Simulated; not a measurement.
The numbers below are computed, except where a source is named.
Question: The astatine ion At9+, configuration [Xe] 4f14 5d8 (the NIST ground configuration). Level of theory: Dirac Kohn-Sham, PBE, spin-unpolarised, spherical densities, finite nucleus; open shells fill j = l - 1/2 first; Fermi nuclear charge, rms radius 5.5391 fm (a radial shooting solver on a logarithmic mesh with Libxc functionals). Some entries of the table are withheld. Estimate them.

orbital,occ.,eigenvalue (eV),r(max) (bohr),<r^2> (bohr^2)
1s1/2,2,-95806.54,0.009301,0.0003254
2s1/2,2,-17463.68,0.05456,0.004856
2p1/2,2,-16808.51,0.03964,(1)
2p3/2,4,-14208.69,0.04771,(2)
3s1/2,2,-4361.008,0.1536,0.03141
3p1/2,2,-4062.174,0.1428,0.02843
3p3/2,4,-3476.022,0.1590,0.03469
3d3/2,4,-2986.291,0.1231,0.02632
3d5/2,6,-2863.001,0.1275,0.02801
4s1/2,2,-1128.031,0.3440,0.1489
4p1/2,2,-996.4759,0.3408,0.1501
4p3/2,4,-849.9540,0.3732,0.1800
4d3/2,4,-635.8983,(3),0.1842
4d5/2,6,-608.5422,(4),0.1942
4f5/2,6,-329.5559,0.3251,0.2027
4f7/2,8,-323.0259,0.3295,0.2083
5s1/2,2,-314.6129,0.7346,0.6827
5p1/2,2,-266.9215,0.7634,0.7581
5p3/2,4,-235.8273,0.8349,0.9054
5d3/2,4,-165.7013,0.9269,1.195
5d5/2,4,-161.1282,0.9509,1.255
6s1/2,0,-125.5619,1.534,2.833
6p1/2,0,-109.7676,1.652,3.293
6p3/2,0,-101.9912,1.785,3.778

Answer: 
(1) 2p1/2 <r^2> (bohr^2): 0.003395
(2) 2p3/2 <r^2> (bohr^2): 0.004571
(3) 4d3/2 r(max) (bohr): 0.3630
(4) 4d5/2 r(max) (bohr): 0.3727

Timing: the calculation behind this needed 0.2 s of wall time on one thread (processor not recorded).
